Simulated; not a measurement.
`CO[SiH](F)[SeH]` + NH₃ → `CO[SiH](N)F` + H₂Se  (ligand exchange at the Si–Se bond)

Calculated with an electronic-structure code (gas phase, PBE0-D4/def2-TZVP geometries, no zero-point term in ΔE). CBS: MP2 limit from def2 TZ/QZ plus the TZ coupled-cluster correction, frozen cores. This one scheme is used for every species. Functionals use def2-TZVPP. B3LYP here is the variant with VWN-RPA as its local correlation; programs differ in this. For Se outer-core shells are correlated without core-valence functions, which leaves a few kJ/mol of doubt a bond. Scalar relativity is left out up to krypton. One conformer a species, not always the lowest.

```csv
level,ΔE (kJ/mol),difference from CCSD(T)/CBS
LDA (SPW92),-10.9,-3.5
BLYP-D4,-8.0,-0.6
r2SCAN0-D4,-9.8,-2.4
ωB97X-V,-12.3,-4.9
B2PLYP,-13.7,-6.3
PBE-QIDH,-8.4,-1.0
PBE,-2.7,4.7
revPBE,-0.7,6.7
r2SCAN,-8.5,-1.1
B3LYP,-15.6,-8.2
r2SCAN0,-10.6,-3.2
BHLYP,-20.5,-13.1
CCSD/def2-SVP,-21.4,-14.0
SCS-MP2/def2-TZVPP,-12.2,-4.8
MP2/def2-QZVPP,-5.5,1.9
SCS-MP2/def2-QZVPP,-10.3,-2.9
CCSD(T)/CBS,-7.4,0
```

Largest T1 diagnostic among the species: 0.011.

At CCSD(T), def2-SVP lies −11.7 kJ/mol from the extrapolated value and def2-TZVPP −4.5 kJ/mol. Leaving LDA and LC-ωPBE aside and taking each functional with its dispersion term where it has one, the values, not all of them listed here, spread over 19.2 kJ/mol, from CAM-B3LYP-D4 to revPBE-D4. LDA lies −8.1 kJ/mol from PBE without D4.

CCSD(T)/CBS has its own doubt, a few kJ/mol and more with outer-core shells, so smaller differences from it don't rank the levels.

Wall times of runs on species here (3 to 11 atoms): LC-wPBE/def2-TZVPP single point (3 runs), 0.72 to 2 s each; PBE-D4/def2-TZVPP single point (4 runs), 0.8 to 2 s each; wB97X-V/def2-TZVPP single point (4 runs), 1.3 to 5.5 s each; PBE0-D4/def2-TZVP vibrational analysis (4 runs), 4.5 s to 2 min each. They ran on 2 to 4 threads of AMD EPYC 7R13 or Intel Xeon Platinum 8488C (where recorded). Some hosts were shared, and the program was a development build.
